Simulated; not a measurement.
Telling isomers of CH4NSn− apart by their spectra

These gas-phase data were calculated for one isomer of CH4NSn− at PBE0-D3(BJ)/def2-SVPD (harmonic, unscaled wavenumbers; equilibrium rotational constants with average atomic masses):

- rotational constants: 21.79, 4.361, 3.965 GHz
- all wavenumbers above 1500 cm⁻¹: 3548, 3115, 3034, 1506

Candidates:

(1) `[H]/[N]=[Sn-]\[CH3]`, a singlet
(2) `[CH2]1[NH][SnH-]1`, a singlet
(3) `C=[N][SnH2-]`, a singlet

Task: Which structure fits?

Result: Candidate (2). The band at 3548 cm⁻¹ lies where the N–H stretch is expected; (3) has no mode between 3250 and 3800 cm⁻¹. 2 modes lie between 2750 and 3290 cm⁻¹, one for each C–H bond, while (1) has 3.

The same quantities for all candidates:

|  | rotational constants (GHz) | wavenumbers above 1500 cm⁻¹ | E above the lowest, PBE0-D3(BJ)/def2-SVPD (kcal/mol) |
| --- | --- | --- | --- |
| (1) | 10.44, 5.582, 3.723 | 3435, 3109, 3092, 2993 | 0.0 |
| (2) | 21.79, 4.361, 3.965 | 3548, 3115, 3034, 1506 | 1.5 |
| (3) | 36.14, 3.07, 2.934 | 2867, 2840, 1746, 1591, 1535 | 0.9 |

Harmonic stretches to hydrogen usually lie a few per cent above observed fundamentals. Each candidate is one conformer. Atoms past krypton carry core potentials. Programs: an electronic-structure code.

Run times: 7 timed runs behind this (inputs of 7 atoms) needed 17 to 77 s of wall time each (median 61 s), on 2 threads of Arm Neoverse V2. Launch command: `dft run input.yaml --threads 2 --pin off --max-ram 4350MiB --events-out events.jsonl --progress --plain --runs-dir runs`. The hosts were shared, so the times are rough. The program was a development build.
